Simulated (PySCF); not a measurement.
Species: BeMe(CCH), C3H4Be.
SMILES: `[Be]([CH3])[C]#C`

A linear-response calculation (PySCF, def2-SVPD basis, gas phase, vertical, core orbitals frozen in the response) gave these numbers; the functional is withheld.

Orbital energies (eV): HOMO-3 -12.26, HOMO-2 -10.19, HOMO-1 -9.54, HOMO -9.54, LUMO 0.20, LUMO+1 0.20, LUMO+2 1.02.

| state | E (eV) | f | main configurations (H = HOMO, L = LUMO) |
| --- | --- | --- | --- |
| S1 | 5.40 | 0.0000 | H-1/H→L/L+1 (≥88%) |
| S2 | 5.62 | 0.0000 | H-1/H→L/L+1 (≥78%) |
| S3 | 5.62 | 0.0000 | H-1/H→L/L+1 (≥78%) |
| S4 | 6.87 | 0.021 | H-2→L/L+1 (≥94%) |
| S5 | 6.88 | 0.021 | H-2→L/L+1 (≥94%) |
| S6 | 7.79 | 0.708 | H-1/H→L/L+1 (≥94%) |

Triplets (Tamm–Dancoff): T1 4.51 eV, H-1/H→L/L+1 (≥79%); T2 4.90 eV, H-1/H→L/L+1 (≥70%); T3 4.90 eV, H-1/H→L/L+1 (≥70%).

Vertical ionisation energy by ΔSCF with the same functional: 10.80 eV. Mean static polarisability: 49.3 au.

Orbitals of the list HOMO-3 to LUMO+2 that lie within 0.01 eV of each other are written together with a slash and their weights summed (≥ marks a lower bound); for degenerate orbitals outside that list single weights are arbitrary.

Question: Which of these was used?
A. PBE
B. PBE0
C. CAM-B3LYP
D. HF

Answer: C. CAM-B3LYP is range-separated, 19% exact exchange at short range and 65% at long range (ω = 0.33 bohr⁻¹). In this run −ε(HOMO) = 9.54 eV differs from the ΔSCF value by -1.26 eV, and S1 differs from the orbital gap of 9.74 eV by -4.34 eV. The ratio −ε(HOMO)/IP is 0.88. Usual ranges for neutral molecules in this basis: 0.85 to 0.93 with CAM-B3LYP, 0.5 to 0.7 with PBE, 0.7 to 0.83 with PBE0; with Hartree–Fock the ratio is 1 or more (Koopmans' value less the relaxation energy is the ΔSCF value). The other options: PBE, a GGA without exact exchange; HF, time-dependent Hartree–Fock, 100% exact exchange; PBE0, a global hybrid with 25% exact exchange.

Computed, not measured: TDDFT CAM-B3LYP/def2-SVPD, vertical, gas phase, core orbitals frozen in the response in PySCF. Geometry: PBE0-D3(BJ)/def2-SVP; no solvent, vibrations or thermal averaging.

Cost: the TDDFT CAM-B3LYP/def2-SVPD run behind this (8 atoms in its input) took 18 s of wall time on one thread (processor not recorded).
